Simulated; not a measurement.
Reaction (cleavage of the B–Si bond): `C[SiH2]BO` + `C=CS` → `C=CSBO` + `C[SiH3]`

Calculated with an electronic-structure code (gas phase, PBE0-D4/def2-TZVP geometries, no zero-point term in ΔE). CBS: MP2 limit from def2 TZ/QZ plus the TZ coupled-cluster correction, frozen cores. This one scheme is used for every species. One conformer a species, not always the lowest.

```tsv
species	CCSD(T)/CBS(def2) energy (Eh)
`C[SiH2]BO`	-431.35068
`C=CS`	-476.25541
`C=CSBO`	-576.90382
`C[SiH3]`	-330.73916
```

(1) Work out ΔE.

Largest T1 diagnostic among the species: 0.014.

## Answers

(1) ΔE = (-576.90382) + (-330.73916) − (-431.35068) − (-476.25541) = -0.03689 Eh = -23.1 kcal/mol.

The D4 term adds −0.8 kcal/mol with B3LYP and −0.4 kcal/mol with PBE0; it sums over pairs of atoms, weighted by their polarisabilities, and B3LYP, whose exchange is more repulsive, gets the larger term.

B3LYP here is the variant with VWN-RPA as its local correlation; programs differ in this.

Wall-clock times of runs on species here: PBE0-D4/def2-TZVP vibrational analysis (3 runs), 18 s to 2.9 min each. They ran on 2 to 4 threads of various Arm Neoverse and Intel Xeon processors. Shared hosts; development build.
